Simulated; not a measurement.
Values are calculated unless marked as measured or tabulated.
All-electron atom: Lr in [Rn] 5f14 7s2 7p0.75 6d0.25 (fractional occupations, a model configuration). Code: a radial shooting solver on a logarithmic mesh with Libxc functionals. Model: scalar-relativistic Kohn-Sham, PW91, spin-polarised, spherical densities, finite nucleus; open shells are filled with parallel spins first (spin-orbit coupling, left out, can overturn this in heavy ions); Fermi nuclear charge, rms radius 5.95 fm (estimated from 0.836 A^(1/3) + 0.57 fm).

Local quantities along the radius. ELF = 1/(1 + alpha^2) is the electron localisation function; alpha = (tau - tau_W)/tau_unif compares the Pauli kinetic energy density with that of the uniform gas (summed over spins). tau is taken from the large components.

r (bohr),ELF,alpha
0.0006835,1.000,0.01541
0.0009489,1.000,0.01860
0.001328,0.999,0.02358
0.001858,0.999,0.03171
0.002579,0.998,0.04563
0.003609,0.995,0.07327
0.005051,0.982,0.1340
0.007011,0.928,0.2784
0.009811,0.703,0.6507
0.01373,0.380,1.277
0.01906,0.385,1.264
0.02667,0.658,0.7213
0.03702,0.741,0.5910
0.05181,0.474,1.054
0.0725,0.400,1.224
0.1006,0.688,0.6738
0.1408,0.483,1.035
0.1971,0.429,1.154
0.2736,0.710,0.6386
0.3828,0.357,1.343
0.5357,0.533,0.9363
0.7436,0.589,0.8359
1.041,0.466,1.071
1.456,0.499,1.002
2.021,0.274,1.628
2.829,0.185,2.101
3.958,0.559,0.8887
5.495,0.417,1.182
7.689,0.136,2.524
10.76,0.026,6.157
14.94,0.001,30.93

On this mesh the ELF has minima near r = 0.016, 0.061, 0.17, 0.45, 1.0, 2.4 bohr, which separate the shells, and maxima near 0.037 (0.74), 0.10 (0.69), 0.27 (0.71), 0.63 (0.64), 1.5 (0.50), 4.0 (0.56).

Timing: the calculation behind this took 0.53 s of wall time on one thread (processor not recorded).
